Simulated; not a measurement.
Reactions of `BC(F)Br`.

Isolated molecules relaxed with PBE0-D4/def2-TZVP; ΔE leaves out vibrations. CBS: MP2 limit from def2 TZ/QZ plus the TZ coupled-cluster correction, frozen cores. This one scheme is used for every species. DFT in def2-TZVPP. For Br outer-core shells are correlated without core-valence functions, which leaves a few kJ/mol of doubt a bond. Scalar relativity is left out up to krypton. Each species was taken in one conformer, which may not be the lowest. Close contacts that the SMILES don't draw, and that count in the energies: Br···B 2.28 Å in `BC(F)Br`; Br···B 2.50 Å in `B[SiH](Cl)Br`; Br···B 2.32 Å in `BCBr`.

```
                                                        reaction  CCSD(T)/CBS(def2) (kJ/mol)
                          `BC(F)Br` + `O=CO` → `BC(F)OC=O` + HBr                          42
              `BC(F)Br` + `Cl[SiH2]Br` → `B[SiH](Cl)Br` + `FCBr`                          45
                                   `BC(F)Br` + H₂ → `BCBr` + H–F                        -111
                       `BC(F)Br` + `C=C=CN` → `BNC=C=C` + `FCBr`                        -130
     `BC(F)Br` + `O[SiH](O)[SiH3]` → `BO[SiH](O)[SiH3]` + `FCBr`                        -113
                                   `BC(F)Br` + H₂ → `FCBr` + BH₃                          11
                         `BC(F)Br` + SiH₄ → `FC([SiH3])Br` + BH₃                          48
                                     `BC(F)Br` → `BBr` + `[CH]F`                           ?
          `BC(F)Br` + `[SiH3][SiH3]` → `BC(F)[SiH2][SiH3]` + HBr                           ?
`BC(F)Br` + `[OH][Al]([Cl])[Cl]` → `B[O][Al]([Cl])[Cl]` + `FCBr`                           ?
```

(1) Fill in the missing values. (An estimate is asked.)

Largest T1 diagnostic: 0.018, for `[CH]F`.

Answers

(1) The program gave: `BC(F)Br` → `BBr` + `[CH]F`: +280.9 kJ/mol; `BC(F)Br` + `[SiH3][SiH3]` → `BC(F)[SiH2][SiH3]` + HBr: -22.3 kJ/mol; `BC(F)Br` + `[OH][Al]([Cl])[Cl]` → `B[O][Al]([Cl])[Cl]` + `FCBr`: -111.3 kJ/mol.

Wall times of runs on species here (2 to 13 atoms): PBE0-D4/def2-TZVPP single point (23 runs), 0.05 to 4.6 s each on 2 to 4 threads; PBE0-D4/def2-TZVP vibrational analysis (19 runs), 0.15 s to 3.3 min each on 2 to 4 threads, plus one NVIDIA H100 GPU for one of the runs. They ran on various AMD EPYC, Arm Neoverse and Intel Xeon processors (where recorded). Some hosts and some GPUs were shared, and the program was a development build.
